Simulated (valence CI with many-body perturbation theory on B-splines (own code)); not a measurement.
Values are calculated unless marked as measured or tabulated.
From CI to CI+MBPT in Ra74+

Method: relativistic CI+MBPT: four valence electrons over a frozen Dirac-Fock core [Ne], a basis of 11 s, 11 p, 9 d, 7 f, 5 g, 2 h, 1 i functions for each j, with the one-electron correlation potential Σ1, the two-electron term Σ2, the three-electron term Σ3, Breit, model QED; selected CI, second order for the rest (own B-spline code, finite nucleus).

The last digits are not significant, and no measured levels were compared; by estimate large intervals hold to a few tenths of a per cent, small ones and those within an open d or f shell to about a per cent.

Each rung adds one term. CI alone is the Dirac-Coulomb CI over the frozen core; QED comes last and gives the full result, which names the levels. Energies are above (3s^2 3p1/2^2) J=0 on the same rung, in × 10³ cm⁻¹.

Levels are named by their leading jj configuration (3d3/2^4 stands for four electrons in 3d with j = 3/2), which in mixed levels can hold well under half, so a name can repeat and another be missing. Letters in brackets count levels of one name in rising energy.

```tsv
Level	CI alone	+ Σ1	+ Σ2	+ Σ3	+ Breit	Full
(3s^2 3p1/2 3p3/2) J=1	6695.1	6697.7	6699.5	6699.6	6621.1	6625.5
(3s^2 3p1/2 3p3/2) J=2	6792.1	6794.6	6796.1	6796.1	6710.3	6714.7
(3s 3p1/2^2 3p3/2) J=2	8535.3	8535.2	8536.1	8536.7	8514.4	8451.5
(3s 3p1/2^2 3p3/2) J=1	8786.0	8786.0	8785.0	8785.2	8752.8	8701.5
(3s^2 3p1/2 3d3/2) J=2	8943.7	8943.8	8943.4	8942.8	8849.0	8836.6
(3s^2 3p1/2 3d3/2) J=1	9423.6	9423.7	9417.1	9415.6	9345.4	9320.5
(3s^2 3p1/2 3d5/2) J=2	10630	10632	10629	10628	10509	10500
(3s^2 3p1/2 3d5/2) J=3	10661	10663	10661	10660	10529	10520
(3s 3p1/2^2 3d3/2) J=1	10815	10813	10811	10810	10789	10709
(3s 3p1/2^2 3d3/2) J=2	10899	10896	10894	10893	10866	10786
(3s 3p1/2^2 3d5/2) J=3	12471	12470	12467	12466	12402	12326
(3s 3p1/2^2 3d5/2) J=2	12610	12609	12605	12604	12545	12468
(3s^2 3p3/2^2) J=2	13558	13564	13567	13567	13409	13417
(3s^2 3p3/2^2) J=0	13754	13760	13762	13762	13612	13620
(3s 3p1/2 3p3/2^2) J=2 [a]	15112	15115	15119	15120	15021	14964
(3s 3p1/2 3p3/2^2) J=3	15324	15327	15330	15330	15218	15161
(3s 3p1/2 3p3/2^2) J=0	15401	15403	15407	15407	15308	15257
(3s 3p1/2 3p3/2^2) J=2 [b]	15556	15558	15559	15560	15436	15394
(3s 3p1/2 3p3/2^2) J=1 [a]	15570	15573	15574	15574	15462	15415
(3s 3p1/2 3p3/2^2) J=1 [b]	15697	15699	15697	15698	15602	15543
(3s^2 3p3/2 3d3/2) J=3	16021	16024	16022	16021	15849	15839
(3s^2 3p3/2 3d3/2) J=1	16093	16096	16092	16091	15943	15922
(3s^2 3p3/2 3d3/2) J=0	16094	16096	16093	16092	15947	15929
(3s^2 3p3/2 3d3/2) J=2	16105	16107	16102	16101	15959	15930
(3s 3p1/2 3p3/2 3d3/2) J=2 [a]	17222	17222	17224	17224	17131	17049
(3s^2 3p3/2 3d5/2) J=4	17264	17269	17270	17270	17064	17060
(3s 3p1/2 3p3/2 3d3/2) J=0 [a]	17269	17269	17272	17272	17180	17103
(3s 3p1/2 3p3/2 3d3/2) J=1 [a]	17301	17301	17303	17303	17202	17126
(3s^2 3p3/2 3d5/2) J=2	17367	17372	17372	17371	17172	17167
(3s 3p1/2 3p3/2 3d3/2) J=3 [a]	17373	17373	17375	17375	17261	17185
(3p1/2^2 3p3/2^2) J=2	17474	17474	17472	17473	17402	17298
```

How does the ionisation energy move along the ladder, and which term matters most?

CI alone 10207, + Σ1 10208, + Σ2 10209, + Σ3 10208, + Breit 10189, + QED 10188 eV. The largest step is Breit, -20 eV. NIST lists 10190 ± 90 eV (theoretical).

Time and hardware: the run behind this took 3 min of wall time on one thread of Arm Neoverse V2. The host was shared, so the time is rough.
